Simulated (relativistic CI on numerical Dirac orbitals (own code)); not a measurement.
**Db XXXIII: q coefficients and field-shift factors**

These numbers are calculated, not measured: Dirac-Coulomb-Breit CI, separate exchange-only KLI orbitals for each configuration, derivatives by finite differences, unscaled Slater integrals, QED left out (own radial code, finite nucleus).

Configuration list (outside the closed core [Kr] 4d10 4f14): 5s²5p⁶5d⁵, 5s²5p⁶5d⁴5f, 5s²5p⁴5d⁷, 5s²5p⁶5d⁴6s, 5s5p⁶5d⁶, 5s²5p⁶5d³6s², 5p⁶5d⁷, 5p⁶5d⁵6s². Levels of other configurations are missing.

With x = (α/α₀)² − 1 an excitation energy changes as ω = ω₀ + qx; K = 2q/ω₀ is the relative enhancement. Terms are leading LS components, so labels can repeat. The field-shift factor is F = δν/δ⟨r²⟩ for the transition from the lowest level.

Lowest level 5s²5p⁶5d⁵ ²D5/2.

```tsv
Level	ω₀ (cm⁻¹)	q (cm⁻¹)	K	F (GHz/fm²)
5s²5p⁶5d⁵ ⁶S5/2	175616	210000	2.39	49.8
5s²5p⁶5d⁵ ⁴G7/2	205556	207400	2.02	49.8
5s²5p⁶5d⁵ ⁴D3/2	207124	208700	2.02	48.1
5s²5p⁶5d⁵ ²H11/2	213862	206300	1.93	52.1
5s²5p⁶5d⁵ ²G9/2	224273	208900	1.86	51.3
5s²5p⁶5d⁵ ²D5/2	230981	211200	1.83	52.1
5s²5p⁶5d⁵ ⁴P1/2	238541	217900	1.83	51.2
5s²5p⁶5d⁵ ²F7/2	241904	209200	1.73	49.1
5s²5p⁶5d⁵ ²D3/2	280722	218500	1.56	56.1
5s²5p⁶5d⁵ ⁶S5/2	376459	415900	2.21	96.3
5s²5p⁶5d⁵ ⁴D7/2	400004	418400	2.09	97.5
5s²5p⁶5d⁵ ⁴G11/2	406132	416500	2.05	101
5s²5p⁶5d⁵ ⁴G9/2	408512	417100	2.04	98.6
5s²5p⁶5d⁵ ⁴D1/2	414268	419800	2.03	99
5s²5p⁶5d⁵ ⁴P3/2	417996	420000	2.01	98.6
5s²5p⁶5d⁵ ²I13/2	422567	415900	1.97	103
5s²5p⁶5d⁵ ²F5/2	422592	418200	1.98	99.3
5s²5p⁶5d⁵ ²H9/2	438207	418800	1.91	100
5s²5p⁶5d⁵ ²G7/2	443916	417700	1.88	101
5s²5p⁶5d⁵ ⁴F5/2	444270	418700	1.88	101
5s²5p⁶5d⁵ ²D3/2	446675	416300	1.86	94.9
5s²5p⁶5d⁵ ⁴P1/2	459386	419100	1.82	98.6
5s²5p⁶5d⁵ ²G7/2	463174	418800	1.81	102
```

At this charge energies of transitions that change n are usually good to better than 1 %, and those within a shell (Δn = 0) to a few per cent. Terms inside the open d or f shell come out 10 to 20 % too wide with unscaled integrals.
